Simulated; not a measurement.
Harmonic frequencies (cm⁻¹) at PBE0-D4/def2-TZVP from the program: 66, 67, 67, 110, 110, 125, 297, 377, 380, 380, 492, 492, 829, 928, 928, 2244, 2271, 2271.

Task: Which molecule is it?
A. `[CH3][Sn]([F])([F])[I]`
B. `Cl[Si](Cl)(Cl)[SnH3]`
C. `C[S][SnH]([F])[F]`
D. `[SiH3][Sn]([Cl])([Cl])[Cl]`

Result: D.

Wall times of runs on species here: PBE0-D4/def2-TZVP vibrational analysis (4 runs), 1.8 to 6.9 min each. They ran on 2 to 4 threads of various AMD EPYC, Arm Neoverse and Intel Xeon processors, plus one NVIDIA H100 GPU for one of the runs. Shared hosts and GPUs; development build.
